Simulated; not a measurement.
Reactions of C3H6O2 (`OCC1CO1`).

Program: an electronic-structure code. Geometries: PBE0-D4/def2-TZVP. ΔE: electronic, gas phase. CCSD(T)/CBS is the MP2 limit (def2-TZVPP, def2-QZVPP) plus CCSD(T) − MP2 in def2-TZVPP, frozen cores. This one scheme is used for every species. Functionals use def2-TZVPP. B3LYP here is the variant with VWN-RPA as its local correlation; programs differ in this. For As outer-core shells are correlated without core-valence functions, which leaves a few kJ/mol of doubt a bond. Scalar relativity is left out up to krypton. Each species was taken in one conformer, which may not be the lowest.

```json
{"reaction": "`OCC1CO1` + H₂ → `CC1CO1` + H₂O", "CCSD(T)/CBS(def2) (kcal/mol)": "?"}
{"reaction": "`OCC1CO1` + `[AsH3]` → `OC[AsH2]` + `C1CO1`", "CCSD(T)/CBS(def2) (kcal/mol)": "?"}
{"reaction": "`OCC1CO1` + H–F → `FC1CO1` + CH₃OH", "CCSD(T)/CBS(def2) (kcal/mol)": "11.9"}
{"reaction": "`OCC1CO1` → `COCC=O`", "CCSD(T)/CBS(def2) (kcal/mol)": "-8.4"}
{"reaction": "`OCC1CO1` → `COC1CO1`", "CCSD(T)/CBS(def2) (kcal/mol)": "6.4"}
{"reaction": "`OCC1CO1` → `COC(C)=O`", "CCSD(T)/CBS(def2) (kcal/mol)": "-38.9"}
{"reaction": "`OCC1CO1` → `C=COCO`", "CCSD(T)/CBS(def2) (kcal/mol)": "-8.8"}
{"reaction": "`OCC1CO1` + NH₃ → `NCC1CO1` + H₂O", "CCSD(T)/CBS(def2) (kcal/mol)": "?"}
{"reaction": "`OCC1CO1` → `CO/C=C/O`", "CCSD(T)/CBS(def2) (kcal/mol)": "-0.6"}
{"reaction": "`OCC1CO1` → `CCOC=O`", "CCSD(T)/CBS(def2) (kcal/mol)": "-34.8"}
```

**Question.** Fill in the missing values. (Best estimate.)

**Answer.** Computed: `OCC1CO1` + H₂ → `CC1CO1` + H₂O: -25.7 kcal/mol; `OCC1CO1` + `[AsH3]` → `OC[AsH2]` + `C1CO1`: +6.9 kcal/mol; `OCC1CO1` + NH₃ → `NCC1CO1` + H₂O: -2.1 kcal/mol.

Largest T1 diagnostic: 0.014, for `CCOC=O`.

Wall times of runs on species here (2 to 12 atoms): PBE0-D4/def2-TZVPP single point (18 runs), 0.05 to 4.4 s each; PBE0-D4/def2-TZVP relaxation (18 runs), 0.15 to 36 s each; MP2/def2-QZVPP single point (12 runs), 7 to 37 s each; CCSD(T)/def2-TZVPP single point (18 runs), 0.1 s to 3.4 min each. They ran on 2 to 4 threads of various AMD EPYC and Arm Neoverse processors (where recorded). Some hosts were shared with other jobs. The program was a development build.
